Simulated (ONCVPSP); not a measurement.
## How hard is this thorium (Th) ONCV potential?

* Element: Th
* Generator: ONCVPSP 4.0.1
* Type: optimised norm-conserving Vanderbilt (ONCV)
* Functional: PBE
* Relativity: fully relativistic
* Frozen core: [Xe] 4f14 5d10
* Valence charge: 12
* Reference configuration: 6s2 6p6 6d2 7s2
* Partial waves: 6s+7s: rc 2.30 bohr, ncon 4, nbas 9, qcut 4.5 1/bohr, 2 projectors; 6p: rc 2.55 bohr, ncon 3, nbas 6, qcut 4.3 1/bohr, 2 projectors, debl 1.9 Ha; 6d: rc 3.45 bohr, ncon 5, nbas 10, qcut 5.2 1/bohr, 2 projectors, debl 1.4 Ha; f scattering state at 0.24 Ha: rc 3.20 bohr, ncon 4, nbas 8, qcut 3.3 1/bohr, 3 projectors, debl 3.4 Ha
* Local potential: polynomial inside 2.00 bohr (lpopt 2, dvloc0 3 Ha)
* Core correction: Teter function, fcfact 5.25, rcfact 1.55

Open shells are filled in proportion to 2j + 1.

In the f channel the program set the typed energies aside and used -0.125, 3.275, 6.675 Ha (j = l + 1/2; the other j can differ).

**Question.** For each optimised wave give the share of its norm inside rc, the residual kinetic energy above qcut (Ha) and the cutoffs (Ha) for errors of 10, 1, 0.1 and 0.01 mHa per electron.

**Answer.**

```
               wave  norm inside rc  residual KE  10 mHa  1 mHa  0.1 mHa  0.01 mHa
                 6s           0.932      8.8e-05     6.3    8.2     10.0      41.2
                 7s           0.068      7.5e-05     5.1    8.0      9.8      23.1
           6p j=3/2           0.838      2.9e-05     2.9    6.0      8.2      17.8
p projector 2 j=3/2           0.140      2.4e-04     3.8    7.5     13.3      24.5
           6p j=1/2           0.919      9.1e-06     4.0    5.1      6.0       9.3
p projector 2 j=1/2           0.176      1.6e-04     4.1    5.5     11.7      25.5
           6d j=5/2           0.639      1.2e-08     3.0    4.1      6.4       9.6
d projector 2 j=5/2           0.294      1.4e-08     3.9    5.5      9.4      10.9
           6d j=3/2           0.689      1.2e-08     3.3    4.5      5.7       9.2
d projector 2 j=3/2           0.305      9.8e-09     4.2    5.7      9.0      10.7
f projector 1 j=7/2           0.950      1.0e-01    21.7   26.6     35.0      54.2
f projector 2 j=7/2           0.221      2.3e-01    31.6   35.9     51.9      81.2
f projector 3 j=7/2           0.162      1.7e+00    39.8   45.0     63.5      99.9
f projector 1 j=5/2           0.958      1.1e-01    21.9   26.7     35.2      54.5
f projector 2 j=5/2           0.224      2.3e-01    31.5   35.8     51.7      79.5
f projector 3 j=5/2           0.164      1.7e+00    39.6   44.8     63.1      99.1
```

The occupied waves need 8.2 Ha and 10.0 Ha for 1 and 0.1 mHa. The cutoffs count occupied waves only; projector 3 of the f channel, the hardest unoccupied one, needs 45 Ha at the loose tolerance. Note: ghosts flagged at negative energy: d5/2 at -1095.0 eV; GHOST(+) flags only above 600 eV. A true bound ghost makes a file unfit for plane-wave use.

Timing: the ONCVPSP run behind this needed 13 s (wall time) on one thread (processor not recorded).
